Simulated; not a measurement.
# Reading a saddle point

A first-order saddle point of Si2H6O2, singlet, PBE0-D4/def2-TZVP, with one imaginary mode of 472i cm⁻¹:

```
10
angstrom
Si -0.6134 -0.1812 0.6623
Si 1.4456 0.4937 -0.2515
H -0.0845 0.3654 -0.9583
O -1.8300 0.8994 0.8575
O -1.3383 -1.5701 0.1312
H 2.2637 0.9765 0.9051
H 1.7378 1.5118 -1.3102
H 1.8964 -0.8631 -0.6550
H -2.6390 0.7456 0.3620
H -0.8382 -2.3781 0.2567
```

Program: an electronic-structure code. Basis: def2-TZVPP and def2-QZVPP. Cores are frozen in the correlated methods. Extrapolation: Hartree–Fock as exp(−7.88 √X), correlation as X^−2.97.

Which contacts change along the imaginary mode, and what lies on either side? (Judge from chemistry; the calculation decides.)

Computed: The step is Si₂H₆O₂ ([OH][SiH]([OH])[SiH3]) → SiH₂O₂ ([OH][Si][OH]) + SiH₄, with the molecules in contact on both sides. Shortening one way: Si2–H3; lengthening the same way: Si1–Si2, Si1–H3.
```
   pair  one side (Å)  saddle (Å)  other side (Å)
 Si2–H3          3.25        1.69            1.48
Si1–Si2          2.34        2.35            3.83
 Si1–H3          1.50        1.79            3.57
```

Which side is lower, and how far does the saddle lie above each? (Judge from chemistry; the value comes from the calculation.)

The calculation gives: The side with Si1–Si2, Si1–H3 short is lower by 1.133 eV; the saddle lies 2.343 eV above it and 1.210 eV above the other (CCSD(T) at an estimated basis limit (MP2 extrapolated from triple and quadruple zeta, plus CCSD(T) − MP2 in triple zeta); electronic energies).

No T1 diagnostic of these runs exceeds 0.015.

Losses and insertions of silylenes and their heavier kin drive the gas-phase chemistry of silicon and germanium vapour deposition.

Labels in which every atom is bracketed show which atoms are joined, not bond orders.

For scale, one of the runs: CCSD(T)/def2-TZVPP, 230 basis functions, launched by `dft run in.yaml --threads 4 --pin off --events-out ev --progress --plain --max-ram 9574MiB`. Hardware: 4 CPU threads of an Arm Neoverse V1, shared host. Wall time 77 s; peak host memory 3.8 GiB.
